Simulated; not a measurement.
## Molecular dynamics of BFH₅NO₂

Input:

```yaml
crystal:
  periodic: [false, false, false]
  atoms:
    - { symbol: B, position_ang: [-0.331176, 0.249493, -0.157274] }
    - { symbol: F, position_ang: [0.889887, -0.759869, -1.249551] }
    - { symbol: O, position_ang: [0.033287, 1.5642, -0.445479] }
    - { symbol: O, position_ang: [-1.628278, -0.190573, -0.349559] }
    - { symbol: H, position_ang: [0.974381, -0.997137, -0.062137] }
    - { symbol: "N", position_ang: [0.398221, -0.562617, 0.960086] }
    - { symbol: H, position_ang: [0.969562, 1.611728, -0.717432] }
    - { symbol: H, position_ang: [-2.047412, 0.321683, -1.067923] }
    - { symbol: H, position_ang: [0.948753, -0.012171, 1.629063] }
    - { symbol: H, position_ang: [-0.207023, -1.224938, 1.460405] }
basis:
  gaussian: { orbitals: cc-pVDZ }
hamiltonian:
  xc: blyp
  dispersion: d4
md:
  timestep: 0.5
  n_steps: 200
  ensemble: nve
  temperature: 300.0
  initial_velocities: maxwell_boltzmann
  seed: 9423
```

Launched with:

```bash
$ dft run input.yaml --threads 2 --pin off --max-ram 3072MiB --backend cpu --events-out ev --progress --plain --runs-dir out
```

It starts at the highest image of a converged band. Of that band: The profile has 2 maxima (images 1, 5) with wells between them (image 3): this band takes more than one step, which may be the mechanism or a detour left from its start path. A structure lower than the first end lies on the path between it and the top, so the climb from that side starts below the end, which may itself be a saddle point or a shallow side well. A vibrational analysis at the climbing image gives one clearly imaginary mode, 812i cm⁻¹: a first-order saddle point.

Output, in part (step lines, the closing report, with atoms numbered from 0):

```
md step     0: t =     0.00 fs  T =   300.0 K  F+E_penalty+E_count = -9060.92441213 eV  E_kin = 0.310224 eV  conserved = -9060.61418813 eV  (28 SCF iters)
[... lines left out ...]
Total energy: -9060.93942660 eV, -332.9833822022 hartree
Atom 0 at    -0.624787     0.541049     0.318046 Å, force     0.484979     0.093564    -1.080839 eV/Å
Atom 1 at     1.581548    -1.468796    -2.004527 Å, force     0.025346     0.062217    -0.151900 eV/Å
Atom 2 at    -0.231952     1.791749    -0.221822 Å, force     0.121363    -0.622029     0.939614 eV/Å
Atom 3 at    -1.771766    -0.032179    -0.213585 Å, force    -0.128485     0.335882    -0.011892 eV/Å
Atom 4 at     1.183235    -1.490318    -1.158415 Å, force    -0.130135     0.082378     0.402072 eV/Å
Atom 5 at     0.199360    -0.305856     1.178127 Å, force     0.036981     0.994711     0.520445 eV/Å
Atom 6 at     0.631726     2.074462     0.156916 Å, force    -0.280321    -0.033748    -0.204516 eV/Å
Atom 7 at    -2.154256     0.566248    -0.896583 Å, force     0.131035    -0.239114     0.231090 eV/Å
Atom 8 at     0.677892     0.180506     1.977056 Å, force    -0.251664    -0.511611    -0.771130 eV/Å
Atom 9 at    -0.337089    -1.090461     1.557148 Å, force    -0.009099    -0.162250     0.127057 eV/Å
Dipole moment:    -0.037971     0.218488     0.640474 e Å
```

The steps, from the saved trajectory:

```
time (fs)  T (K)  potential energy less start (eV)  conserved less start (meV/atom)
      0.0    300                             0.000                             0.00
      3.0    205                             0.100                             0.16
      6.0    173                             0.132                             0.11
      9.0    201                             0.102                             0.03
     12.0    197                             0.108                             0.16
     15.0    269                             0.033                             0.08
     18.0    314                            -0.014                             0.04
     21.0    308                            -0.006                             0.16
     24.0    390                            -0.092                             0.07
     27.0    464                            -0.169                             0.07
     30.0    523                            -0.229                             0.14
     33.0    606                            -0.316                             0.05
     36.0    598                            -0.307                             0.07
     39.0    557                            -0.264                             0.13
     42.0    568                            -0.277                             0.08
     45.0    592                            -0.301                             0.06
     48.0    597                            -0.306                             0.11
     51.0    601                            -0.310                             0.08
     54.0    560                            -0.269                             0.05
     57.0    474                            -0.178                             0.12
     60.0    448                            -0.152                             0.10
     63.0    468                            -0.173                             0.05
     66.0    455                            -0.159                             0.11
     69.0    443                            -0.148                             0.07
     72.0    386                            -0.088                             0.05
     75.0    308                            -0.007                             0.14
     78.0    328                            -0.028                             0.10
     81.0    396                            -0.098                             0.04
     84.0    402                            -0.104                             0.12
     87.0    391                            -0.093                             0.08
     90.0    328                            -0.028                             0.05
     93.0    242                             0.061                             0.15
     96.0    263                             0.039                             0.09
     99.0    313                            -0.013                             0.03
```

The run went to its last step. The conserved energy stayed within 0.2 meV per atom of its start (net change 0.047 meV per atom), so the integration is sound. The kinetic energy rose, since the run started high on the potential surface and went downhill. It ends in pieces (BH4NO2 + FH), so much of that is their flight and rotation, not heat. A run of 0.1 ps of so small a system gives no equilibrium averages. The orbitals stay closed-shell, which can raise the energy where a bond breaks towards radicals; this wasn't checked here.

Between its relaxed ends the band would form B1–N6, F2–H5 and break B1–F2, H5–N6. These pairs go: B1–N6 1.56 → 1.46 Å, F2–H5 1.21 → 0.94 Å, B1–F2 1.92 → 3.78 Å, H5–N6 1.25 → 2.80 Å. In the last frame they stand as after the step (other bonds may differ from the relaxed reactants and products). It ends as BH4NO2 + FH. Pairs count as bonded within 1.25 times the sum of covalent radii (0.12 Å more for H–H).

Last frame:

```xyz
10
Properties=species:S:1:pos:R:3
B -0.625 0.541 0.318
F 1.581 -1.469 -2.005
O -0.232 1.792 -0.222
O -1.772 -0.032 -0.214
H 1.183 -1.490 -1.158
N 0.199 -0.306 1.178
H 0.632 2.075 0.157
H -2.154 0.566 -0.897
H 0.678 0.180 1.977
H -0.337 -1.091 1.557
```

The run took 2.4 min on 2 threads of Intel(R) Xeon(R) 6975P-C (Granite Rapids), with other jobs on the host, peak memory 0.15 GiB.
